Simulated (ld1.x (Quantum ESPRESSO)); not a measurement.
**La (Z = 57): excitation energies, all-electron against TM**

```
Element                 : lanthanum (La)
Generator               : ld1.x (Quantum ESPRESSO) 7.5
Type                    : norm-conserving Troullier–Martins (Kleinman–Bylander form)
Functional              : PW91
Relativity              : scalar-relativistic
Frozen core             : [Kr] 4d10 5s2
Valence charge          : 9
Reference configuration : 4f0 5p6 5d1 6s1 6p0 (charge +1)
Partial waves           : 6s (bound): rc 3.05 bohr; 5d (bound): rc 3.60 bohr; 4f (bound, empty): rc 1.35 bohr; 5p (bound): rc 2.50 bohr
Local potential         : the p channel
Core correction         : none
```

Energies are relative to the spin-unpolarised reference configuration 4f0 5p6 5d1 6s1 6p0; without spin polarisation the order of configurations can differ from experiment.

| valence configuration | charge | ΔE all-electron (eV) | error AE − PS (meV) |
| --- | --- | --- | --- |
| 4f0 5p6 5d1 6s2 6p0 | 0 | -6.007 | -3.7 |
| 4f0 5p6 5d1 6s0 6p0 | +2 | 10.915 | +11 |
| 4f0 5p6 5d0 6s0 6p0 | +3 | 29.934 | +80 |
| 4f0 5p6 5d2 6s1 6p0 | 0 | -5.210 | -14 |
| 4f1 5p6 5d0 6s1 6p0 | +1 | 0.232 | +458 |
| 4f0 5p6 5d0 6s2 6p0 | +1 | 0.419 | -24 |
| 4f0 5p5 5d1 6s2 6p0 | +1 | 21.008 | -175 |

These tests converged, but a pseudo level misses the all-electron one widely, so the file describes the atom poorly there or has found another state: 4f0 5p6 5d0 6s0 6p0: empty 6p by 11.2 eV. ld1.x printed “convergence not achieved” for 5 of the counted tests; their residual had stalled under 1e-8, short of the target of 1e-14.

Note: ghost state, extra bound levels that the all-electron valence spectrum of the same l lacks: s at -18.0 eV. A true bound ghost makes a file unfit for plane-wave use.

Timing: the calculation behind this took 5.2 s (wall time) on one thread (processor not recorded).
